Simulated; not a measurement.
Computed with an electronic-structure code on PBE0-D4/def2-TZVP structures; ΔE is electronic, products minus reactants. CCSD(T)/CBS adds triple-zeta CCSD(T) − MP2 to the extrapolated MP2 energy (def2 sets, frozen cores). This one scheme is used for every species. Functionals use def2-TZVPP. HSE06 is defined as in plane-wave codes. For Ge outer-core shells are correlated without core-valence functions, which leaves a few kJ/mol of doubt a bond. Scalar relativity is left out up to krypton. One conformer a species, not always the lowest.

`C[O][Ge][S]C` → `C[S][GeH]` + `C=O`  (β-hydride elimination)

(1) Is it downhill or uphill in electronic energy at CCSD(T)/CBS, and by how much? (An estimate is asked.)

(2) What do these levels give: PBE0-D4, ωB97M-V, PBE-QIDH, HSE06, CCSD(T)/def2-SVP, MP2/CBS(def2)? (Best estimate.)

Largest T1 diagnostic among the species: 0.015.

## Answers

(1) The program gave: Uphill: ΔE = +184.0 kJ/mol.

(2) The calculation gave: PBE0-D4 190.9, ωB97M-V 184.3, PBE-QIDH 193.5, HSE06 183.6, CCSD(T)/def2-SVP 160.7, MP2/CBS(def2) 197.4 kJ/mol.

From BLYP to BHLYP (50 % exact exchange), in def2-TZVPP and without D4, ΔE moves by +22.6 kJ/mol. At CCSD(T), def2-SVP lies −23.4 kJ/mol from the extrapolated value and def2-TZVPP −5.2 kJ/mol. The D4 term adds +13.6 kJ/mol with B3LYP and +7.5 kJ/mol with PBE0; it sums over pairs of atoms, weighted by their polarisabilities, and B3LYP, whose exchange is more repulsive, gets the larger term.

B3LYP here is the variant with VWN-RPA as its local correlation; programs differ in this.

Wall times of runs on species here (4 to 11 atoms): CCSD(T)/def2-SVP single point (3 runs), 0.3 to 7.5 s each; B97M-V/def2-TZVPP single point (3 runs), 1.1 to 6 s each; PBE0-D4/def2-TZVP relaxation (3 runs), 4.1 to 21 s each; PBE0-D4/def2-TZVP vibrational analysis (3 runs), 4 s to 2.6 min each. They ran on 2 to 4 threads of Arm Neoverse V2 or Intel Xeon Platinum 8581C (where recorded). Some hosts were shared with other jobs. The program was a development build.
